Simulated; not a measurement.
Species: the seaborgium ion Sg+. Configuration: [Rn] 5f14 6d3 7s2. Calculated with a radial shooting solver on a logarithmic mesh with Libxc functionals: scalar-relativistic Kohn-Sham, PBE, spin-polarised, spherical densities, finite nucleus; open shells are filled with parallel spins first (spin-orbit coupling, left out, can overturn this in heavy ions); Fermi nuclear charge, rms radius 5.97 fm (estimated from 0.836 A^(1/3) + 0.57 fm).

Normalised radial functions P(r) = r R(r), r in bohr:

```
   r/bohr * 6p down, o 5f down, + 7s up (the largest magnitude, 1.16, reaches the edge; | marks zero, & curves that meet)
 0.002269                             &+
 0.003609                             o&
 0.005786                             o&
 0.009276                             o+*
  0.01487                            +o   *
  0.02365                           + o    *
  0.03792                            +|o *
  0.06079                          *  |+ o
  0.09669                       *     |  +    o
    0.155                           + |  *          o
   0.2485                           + |       *  o
   0.3984                   &         |    +
   0.6336  o                      *+  |
    1.016        o             +      |                    *
    1.629                     o       |        +        *
     2.59                           o |    *          +
    4.153                             &       +
    6.657                             &+
```

6p down: eigenvalue -48.584 eV, 4 radial nodes at r = 0.0490, 0.139, 0.313, 0.682 bohr, <r> = 1.36 bohr, 90 % of the charge inside 1.96 bohr. 5f down: eigenvalue -38.629 eV, 1 radial node at r = 0.332 bohr, <r> = 0.859 bohr, 90 % of the charge inside 1.32 bohr. 7s up: eigenvalue -14.795 eV, 6 radial nodes at r = 0.0116, 0.0496, 0.129, 0.278, 0.573, 1.28 bohr, <r> = 2.76 bohr, 90 % of the charge inside 3.98 bohr.

Run time: the calculation behind this took 0.39 s of wall time on one thread (processor not recorded).
